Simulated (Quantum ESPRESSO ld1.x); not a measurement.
Species: the fermium ion Fm54+. Configuration: [Kr] 4d10. Method: scalar-relativistic Kohn-Sham, LDA (Slater exchange, Perdew-Wang correlation), spin-polarised, spherical densities, point nucleus; computed with ld1.x of Quantum ESPRESSO 7.5.

Unscreened Slater integrals over Kohn-Sham orbitals (eV). They are taken over the spin-up orbitals.

integral,value
"F0(4d,4d)",86.584
"F2(4d,4d)",43.944
"F4(4d,4d)",29.942
"F0(4d,4p)",86.427
"F2(4d,4p)",44.046
"G1(4d,4p)",54.750
"G3(4d,4p)",35.081
"F0(4d,4s)",89.231
"G2(4d,4s)",44.259
"F0(4d,3d)",110.80
"F2(4d,3d)",33.259
"F4(4d,3d)",16.813
"G0(4d,3d)",10.413
"G2(4d,3d)",13.471
"G4(4d,3d)",10.672
"F0(4p,4p)",86.540
"F2(4p,4p)",44.821
"F0(4p,4s)",89.269
"G1(4p,4s)",59.099
"F0(4p,3d)",109.59
"F2(4p,3d)",31.805
"G1(4p,3d)",10.197
"G3(4p,3d)",10.383
"F0(4s,4s)",92.434
"F0(4s,3d)",115.17
"G2(4s,3d)",11.554
"F0(3d,3d)",199.84
"F2(3d,3d)",102.35
"F4(3d,3d)",65.983

Run time: the run behind this took 1.5 s of wall time on one thread (processor not recorded).
